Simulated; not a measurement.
Name a neutral molecule of Br, C, N, Si and H with LUMO energy (B3LYP/def2-TZVPP) between -0.50 and -0.20 eV and size of the dipole moment (ωB97M-V/def2-TZVPP) between 1.35 and 1.65 D (PBE0-D4/def2-TZVP geometry).

`C=C(Br)N[SiH3]` (-0.39 eV, 1.42 D). Other molecules can fit too; these were computed, each in one conformer that needn't be the lowest.

B3LYP here is the variant with VWN-RPA as its local correlation; programs differ in this.

Wall times of runs on this molecule (11 atoms): PBE0-D4/def2-TZVPP single point, 4.9 s; PBE0-D4/def2-TZVP relaxation, 86 s. They ran on 4 threads of Arm Neoverse V1. The hosts were shared with other jobs. The program was a development build.
